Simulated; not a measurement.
Reaction (substitution at a C–C bond): `C=C(C)[SiH2]F` + H₂Se → `C=C([SeH])[SiH2]F` + CH₄

Program: an electronic-structure code. Geometries: PBE0-D4/def2-TZVP. ΔE: electronic, gas phase. CCSD(T)/CBS adds triple-zeta CCSD(T) − MP2 to the extrapolated MP2 energy (def2 sets, frozen cores). This one scheme is used for every species. DFT in def2-TZVPP. B3LYP here is the variant with VWN-RPA as its local correlation; programs differ in this. For Se outer-core shells are correlated without core-valence functions, which leaves a few kJ/mol of doubt a bond. Scalar relativity is left out up to krypton. One conformer a species, not always the lowest.

| level | ΔE (kcal/mol) |
| --- | --- |
| B3LYP-D4 | -2.6 |
| B2PLYP | -2.4 |

**Question.** What does CCSD(T)/CBS give? (Best estimate.)

**Answer.** The calculation gave: -2.4 kcal/mol. The listed levels differ from it by -0.2, 0.0 kcal/mol.

Largest T1 diagnostic among the species: 0.011.

In def2-TZVPP, CCSD(T) changes the Hartree–Fock value by −3.4 kcal/mol (the triples alone add −0.9 kcal/mol) and MP2 changes it by −4.9 kcal/mol. From PBE to PBE0 (25 % exact exchange), in def2-TZVPP and without D4, ΔE moves by +1.2 kcal/mol.

CCSD(T)/CBS has its own doubt, a few kJ/mol and more with outer-core shells, so smaller differences from it don't rank the levels.

Wall times of runs on species here (3 to 12 atoms): PBE0-D4/def2-TZVPP single point (4 runs), 0.25 to 3.9 s each; CCSD(T)/def2-TZVPP single point (4 runs), 0.55 s to 4.3 min each. They ran on 2 to 4 threads of various AMD EPYC and Arm Neoverse processors (where recorded). Some hosts were shared, and the program was a development build.
